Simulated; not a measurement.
All-electron atom: Ac9+ in [Hg].

All-electron calculation, non-relativistic Kohn-Sham, LDA (Slater exchange, Perdew-Wang correlation), spin-unpolarised, spherical densities, point nucleus; relativity is left out, which matters for an element this heavy. Program: a radial shooting solver on a logarithmic mesh with Libxc functionals.

Energy parts (hartree):
| part | energy |
|---|---|
| total | -23698.5710 |
| kinetic | 23691.9645 |
| electron-nucleus | -55919.7469 |
| Hartree | 8928.1579 |
| exchange-correlation | -398.9466 |

Orbitals (lengths in bohr, moments of r in powers of bohr; <r^-3> diverges for s and p1/2; r(max) is where P^2 peaks):
orbital  occ.  eigenvalue (hartree)   <1/r>  <r^-3>   r(max)       <r^4>
1s          2             -3447.223   88.40       -  0.01129   3.754e-07
2s          2             -596.6993   20.93       -  0.06114  0.00005909
2p          6             -576.8447   20.98   25350  0.04732  0.00003668
3s          2             -151.3748   8.210       -   0.1657    0.001924
3p          6             -141.7104   8.175    5689   0.1553    0.001675
3d         10             -123.6002   8.123    1031   0.1212    0.001078
4s          2             -40.18611   3.687       -   0.3631     0.03847
4p          6             -35.78966   3.610    1440   0.3601     0.03992
4d         10             -27.59814   3.455   237.8   0.3482     0.04254
4f         14             -16.30569   3.201   59.42   0.2979     0.04694
5s          2             -11.65675   1.691       -   0.7556      0.7067
5p          6              -9.99823   1.602   332.5   0.7818      0.8663
5d         10              -7.12127   1.405   45.26   0.8493       1.437
6s          2              -4.69004  0.8131       -    1.548       11.00
6p          0              -4.12486  0.7578   82.57    1.654       14.55
7s          0              -2.54293  0.4793       -    2.803       93.98

The highest occupied level is 6s at -127.62 eV. The density falls to 0.001 e/bohr^3 at r = 2.81 bohr. Summed over all electrons, <r^2> = 27.49 bohr^2, which gives a Langevin (diamagnetic) susceptibility term of -21.8 x 10^-6 cm^3/mol. Virial ratio -V/T = 2.00028.

The run behind this took 0.17 s on one thread (processor not recorded).
